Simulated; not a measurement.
Initial-state core-level shifts of neutral radium when its valence configuration changes from [Rn] 7s2. Method: scalar-relativistic Kohn-Sham, r2SCAN, spin-unpolarised, spherical densities, finite nucleus; meta-GGA in the generalised Kohn-Sham scheme; Fermi nuclear charge, rms radius 5.7211 fm; computed with a radial shooting solver on a logarithmic mesh with Libxc functionals. Shifts are changes of the shell-averaged eigenvalues in eV (positive: less bound); the change of the density at the nucleus, which sets a Mossbauer isomer shift, is in e/bohr^3, on a base of 4.846e+06.

valence,2s,3d,5s,6p,density at nucleus
6d2,+0.641,+0.643,+0.639,+0.552,-165.9
6d1 7s1,+0.434,+0.435,+0.432,+0.375,-88.5
6d1.5 7s0.5,+0.556,+0.558,+0.554,+0.480,-127.6
5f1 6d1,-2.711,-2.707,-2.708,-2.737,-163.6
5f0.5 6d1 7p0.5,-1.971,-1.971,-1.974,-1.998,-163.1
7s1 7p1,-1.417,-1.420,-1.416,-1.351,-79.0

Run times: 7 timed runs behind this took 0.19 to 0.29 s of wall time each (median 0.2 s), on one thread (processor not recorded).
